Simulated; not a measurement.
A geometry optimisation was started from the structure below. ScS, multiplicity 2.

```xyz
2

Sc     0.0543    -0.0180    -1.2373
S     -0.0543     0.0180     1.2373
```
Charge 0, spin multiplicity 2.

Problem. Describe the outcome of relaxing it with PBE0/def2-TZVP, unrestricted.

Solution. After 5 energy evaluations the energy has fallen by 22.7 kcal/mol and the intended bonds are there. The end point (C∞v): minimum.

Final geometry:
Bond lengths (Å): Sc1–S2 2.118.

No other multiplicity that converged ends lower. At the end point <S²> = 0.76. Bonds are judged by distance (1.2 times the sum of covalent radii, 1.32 for bridging hydrogen, 1.5 where pieces are held stiffly; atoms across a flat four-ring of two O, N, S or halogen bridges, and doubly bridged s-block atoms, are not joined).

The first relaxation and Hessian took about 60 core-seconds (a rough figure).
